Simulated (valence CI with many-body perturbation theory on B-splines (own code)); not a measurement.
Energy levels of Bk¹⁴⁺

Calculated by valence CI with perturbative core correlation (CI+MBPT): five valence electrons over a frozen Dirac-Fock core [Xe] 4f14 5d10, a basis of 7 s, 7 p, 7 d, 7 f, 4 g, 2 h functions for each j, with the one-electron correlation potential Σ1, the two-electron term Σ2, the three-electron term Σ3, Breit, model QED; selected CI, second order for the rest, scaled by the run's own slope (own B-spline code, finite nucleus).

No measured levels were compared; by estimate terms of the open shell hold to a few per cent of their energy, and close levels can change places; configurations with another count of f electrons can be misplaced by thousands of cm⁻¹. Among the levels kept, up to 1600 cm⁻¹ of a level comes from second order outside the variational space, and about a tenth of that is noise between levels of different J, which matters for small intervals. The lowest computed level is not the ground level that NIST lists (°, for many ions itself from theory).

Levels 136 to 180 of 218, with energies above the lowest level, (5f5/2 6s^2 6p1/2^2) J=5/2. "Leading %" is the weight of the configuration and term that name the level; weights of strongly mixed levels are sums over their largest components and can fall short. In the jj column 3d3/2^4 stands for four electrons in 3d with j = 3/2. Lifetimes count E1, E2, E3, M1 and M2 decay at the calculated energies, and are blank where another channel may lead or the interval is too uncertain; long ones can be off by a factor of two.

```csv
No.,Configuration,Term,J,E (cm⁻¹),Leading %,Leading jj,g,Lifetime
136,5f3.6s.6p,6K,9/2,292690,31,5f5/2^3 6s 6p1/2 (43 %),0.795,444 ps
137,5f2.6s.6p2,4H,7/2,293470,25,5f5/2 5f7/2 6s 6p1/2^2 (78 %),0.931,263 ps
138,5f2.6s2.6p,2H°,9/2,295100,75,5f7/2^2 6s^2 6p3/2 (54 %),0.959,12.7 μs
139,5f2.6s.6p2,6D,3/2,295660,22,5f5/2 5f7/2 6s 6p1/2^2 (78 %),1.595,367 ps
140,5f2.6s2.6p,2P°,1/2,297470,80,5f5/2 5f7/2 6s^2 6p3/2 (69 %),0.659,13.1 μs
141,5f2.6s2.6p,2D°,5/2,299110,57,5f7/2^2 6s^2 6p3/2 (84 %),1.258,13.4 μs
142,5f2.6s.6p2,2F,5/2,300920,22,5f5/2 5f7/2 6s 6p1/2^2 (87 %),1.183,247 ps
143,5f2.6s2.6p,2P°,3/2,301820,52,5f7/2^2 6s^2 6p3/2 (61 %),1.253,13.4 μs
144,5f3.6s.6p,6K,11/2,303560,27,5f5/2 5f7/2 6s 6p1/2^2 (45 %),0.934,427 ps
145,5f2.6s.6p2,4F,3/2,305010,22,5f5/2 5f7/2 6s 6p1/2^2 (62 %),1.010,290 ps
146,5f3.6s.6p,6K,11/2,305150,29,5f5/2 5f7/2 6s 6p1/2^2 (42 %),0.930,429 ps
147,5f2.6s.6p2,4F,9/2,307700,22,5f7/2^2 6s 6p1/2^2 (80 %),1.183,286 ps
148,5f2.6s.6p2,2I,13/2,312200,20,5f7/2^2 6s 6p1/2^2 (42 %),1.111,314 ps
149,5f3.6s.6p,6G,3/2,313020,52,5f5/2^3 6s 6p1/2 (55 %),0.337,1.83 ns
150,5f3.6s.6p,6I,7/2,315180,41,5f5/2^3 6s 6p1/2 (61 %),0.615,508 ps
151,5f2.6s.6p2,2P,1/2,315290,36,5f5/2 5f7/2 6s 6p1/2^2 (65 %),0.820,245 ps
152,5f3.6s.6p,6K,13/2,316860,41,5f5/2^2 5f7/2 6s 6p1/2 (58 %),1.059,1.10 ns
153,5f3.6s.6p,4H,9/2,317500,30,5f5/2^2 5f7/2 6s 6p1/2 (57 %),0.928,645 ps
154,5f2.6s.6p2,2F,7/2,318460,24,5f7/2^2 6s 6p1/2^2 (79 %),1.064,229 ps
155,5f2.6s.6p2,2H,11/2,318660,14,5f7/2^2 6s 6p1/2^2 (71 %),1.025,254 ps
156,5f3.6s.6p,6G,5/2,318800,32,5f5/2^3 6s 6p1/2 (51 %),0.780,2.46 ns
157,5f3.6s.6p,4H,11/2,319540,15,5f5/2^3 6s 6p1/2 (41 %),1.044,551 ps
158,5f2.6s.6p2,2D,5/2,320280,11,5f7/2^2 6s 6p1/2^2 (69 %),1.183,336 ps
159,5f3.6s.6p,6H,5/2,320770,29,5f5/2^2 5f7/2 6s 6p1/2 (56 %),0.766,1.09 ns
160,6s2.6p3,4S°,3/2,320960,48,6s^2 6p1/2 6p3/2^2 (88 %),1.427,9.13 μs
161,5f3.6s.6p,4H,9/2,323700,18,5f5/2^2 5f7/2 6s 6p1/2 (49 %),1.016,1.63 ns
162,5f3.6s.6p,6G,7/2,324450,24,5f5/2^2 5f7/2 6s 6p1/2 (81 %),1.039,1.93 ns
163,5f2.6s2.6p,2P°,3/2,325740,84,5f7/2^2 6s^2 6p3/2 (78 %),1.308,13.6 μs
164,5f3.6s.6p,6P,3/2,326980,41,5f5/2^2 5f7/2 6s 6p1/2 (60 %),1.752,1.63 ns
165,5f3.6s.6p,6I,15/2,327370,26,5f5/2 5f7/2^2 6s 6p1/2 (46 %),1.145,1.54 ns
166,5f3.6s.6p,6H,7/2,327730,35,5f5/2^2 5f7/2 6s 6p1/2 (61 %),1.026,1.89 ns
167,5f3.6s.6p,4D,1/2,328780,49,5f5/2^3 6s 6p1/2 (53 %),-0.078,548 ps
168,5f2.6s.6p2,2P,3/2,329990,16,5f7/2^2 6s 6p1/2^2 (67 %),1.187,252 ps
169,5f3.6s.6p,4D,3/2,330800,33,5f5/2^3 6s 6p1/2 (58 %),1.154,467 ps
170,5f3.6s.6p,4D,5/2,331120,21,5f5/2^3 6s 6p1/2 (57 %),1.281,579 ps
171,6s2.6p3,2D°,5/2,331530,88,6s^2 6p1/2 6p3/2^2 (88 %),1.181,19.1 μs
172,5f3.6s.6p,6H,13/2,332550,32,5f5/2^2 5f7/2 6s 6p1/2 (52 %),1.162,727 ps
173,5f3.6s.6p,4K,11/2,333390,21,5f5/2^2 5f7/2 6s 6p1/2 (68 %),0.995,460 ps
174,5f3.6s.6p,6F,1/2,334190,47,5f5/2^2 5f7/2 6s 6p1/2 (76 %),-0.101,1.71 ns
175,5f3.6s.6p,6F,3/2,334490,23,5f5/2^2 5f7/2 6s 6p1/2 (55 %),1.274,1.77 ns
176,5f3.6s.6p,6G,9/2,334850,19,5f5/2 5f7/2^2 6s 6p1/2 (51 %),1.210,1.56 ns
177,5f3.6s.6p,4F,3/2,337550,43,5f5/2^3 6s 6p1/2 (52 %),0.340,547 ps
178,5f3.6s.6p,4F,7/2,337740,28,5f5/2^2 5f7/2 6s 6p1/2 (55 %),1.264,668 ps
179,5f3.6s.6p,6H,9/2,337830,32,5f5/2^2 5f7/2 6s 6p1/2 (59 %),1.051,1.14 ns
180,5f3.6s.6p,6F,5/2,337910,25,5f5/2^2 5f7/2 6s 6p1/2 (67 %),1.193,905 ps
```

Where two levels of one J and parity lie close, their mixing, g and order are uncertain.

Time and hardware: the run behind this took 22 min on one thread of Intel Xeon at 2.3 GHz. The host was shared, so the time is rough.
